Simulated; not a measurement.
**Energy profile**

The step: CH₄OSSi ([O][C]([SiH3])[SH]) + H₂O → CH₄OSSi ([OH][C]([SiH2])[SH]) + H₂O; bonds formed: H1–O7, O5–H6; bonds broken: H1–Si2, H6–O7 (atoms numbered as in the saddle structure below).

H1  (1.510, -0.086, 0.864)
Si2  (0.799, 1.136, -0.471)
C3  (-0.858, 0.141, -0.219)
S4  (-2.366, 0.860, -0.670)
O5  (-0.860, -0.991, 0.317)
H6  (0.289, -1.214, 0.832)
O7  (1.337, -1.112, 1.291)
H8  (1.084, 0.580, -1.842)
H9  (0.271, 2.507, -0.767)
H10  (-3.168, -0.115, -0.190)
H11  (1.961, -1.705, 0.854)
(Å)

Electronic energies by CCSD(T) at an estimated basis limit (MP2 extrapolated from triple and quadruple zeta, plus CCSD(T) − MP2 in triple zeta), on PBE0-D4/def2-TZVP structures; CH₆O₂SSi, closed shell; no counterpoise correction. Program: an electronic-structure code. Basis: def2-TZVPP and def2-QZVPP. Cores are frozen in the correlated methods. Extrapolation: Hartree–Fock as exp(−7.88 √X), correlation as X^−2.97.

(1) Give the profile in eV, counted from the separated reactants. (Judge from chemistry; the value comes from the calculation.)

No T1 diagnostic of these runs exceeds 0.021. The restricted Hartree–Fock reference is unstable towards an unrestricted one at one or more of these structures.

Answers

(1) By the calculation:
```csv
point,eV
"separated: CH₄OSSi (linked as [O][C]([SiH3])[SH]; H1, Si2, C3, S4, O5, H8, H9, H10; singlet) + H₂O (H6, O7, H11; singlet)",0.000
start structure,-0.249
saddle,1.707
end structure,1.184
"separated: H₂O (H1, O7, H11; singlet) + CH₄OSSi (linked as [OH][C]([SiH2])[SH]; Si2, C3, S4, O5, H6, H8, H9, H10; singlet)",1.512
```

For scale, one of the runs: CCSD(T)/def2-TZVPP, 261 basis functions, launched by `dft run in.yaml --threads 8 --pin off --events-out ev --progress --plain --max-ram 19148MiB`. The run took 26 s on 8 CPU threads of an AMD EPYC 9R45 (shared host), with 6.2 GiB of host memory at its peak.
